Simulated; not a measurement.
**A basis-limit estimate, worked out**

An elementary step of CH8ClNSi, singlet (SiNH₄Cl ([NH2][SiH2][Cl]) + CH₄ → CH₇NSi ([CH3][SiH2][NH2]) + HCl; bonds formed: Si1–C7, Cl2–H6; bonds broken: Si1–Cl2, H6–C7). “Start” is the structure reached by relaxing down from the saddle towards the reactants; PBE0-D4/def2-TZVP structures. The saddle:

Si1  (-0.745, 0.063, 0.336)
Cl2  (0.571, -2.261, 0.124)
H3  (-1.829, -0.827, -0.098)
H4  (-1.223, 1.471, 0.196)
N5  (-0.050, 0.077, 1.864)
H6  (0.520, -0.740, -0.727)
C7  (0.483, 0.352, -1.364)
H8  (0.437, -0.718, 2.240)
H9  (0.023, 0.927, 2.398)
H10  (1.012, 1.219, -0.974)
H11  (1.175, -0.194, -2.017)
H12  (-0.373, 0.632, -1.979)
(Å)

Computed with an electronic-structure code (basis: def2-TZVPP and def2-QZVPP); correlated methods freeze the cores.

Energies in eV:

| quantity | saddle | start |
| --- | --- | --- |
| Hartree–Fock, triple zeta (X = 3) | -23005.54171 | -23008.89694 |
| Hartree–Fock, quadruple zeta (X = 4) | -23006.28857 | -23009.64128 |
| MP2 correlation, X = 3 | -20.64027 | -19.90698 |
| MP2 correlation, X = 4 | -22.23908 | -21.47301 |
| CCSD(T) correlation, X = 3 | -22.93239 | -22.27006 |

Problem. Work out the barrier at the basis limit: extrapolate Hartree–Fock as E(X) = E∞ + A exp(−7.88 √X) and the MP2 correlation as E(X) = E∞ + B X^−2.97 (the exponents that Neese and Valeev fitted for def2-TZVPP and QZVPP), then add CCSD(T) − MP2 in triple zeta.

Solution. Each step is linear, so take the differences first (saddle − start): Hartree–Fock 3.35523 (X = 3) and 3.35271 (X = 4); MP2 correlation -0.73329 and -0.76607; CCSD(T) correlation -0.66233.
Two points give E∞ = E(4) + w [E(4) − E(3)], with w = 1/(exp(7.88 (2 − √3)) − 1) = 0.1377 for Hartree–Fock and w = 1/((4/3)^2.97 − 1) = 0.7407 for the correlation.
Hartree–Fock: 3.35271 + 0.1377 × (-0.00252) = 3.3524 eV.
MP2 correlation: -0.76607 + 0.7407 × (-0.03278) = -0.7904 eV.
CCSD(T) − MP2: -0.66233 − (-0.73329) = 0.0710 eV.
Sum: 3.3524 + (-0.7904) + 0.0710 = 2.6330 eV, or 60.72 kcal/mol. Plain CCSD(T) in triple zeta gives 2.6929 eV, so the larger basis shifts the result by -0.0599 eV.

T1 diagnostic: at most 0.011.

Labels in which every atom is bracketed show which atoms are joined, not bond orders.

For scale, one of the runs: CCSD(T)/def2-TZVPP, 258 basis functions, launched by `dft run in.yaml --threads 4 --pin off --events-out ev --progress --plain --max-ram 9574MiB`. The run took 100 s on 4 CPU threads of an Arm Neoverse V2 (shared host), with 5.7 GiB of host memory at its peak.
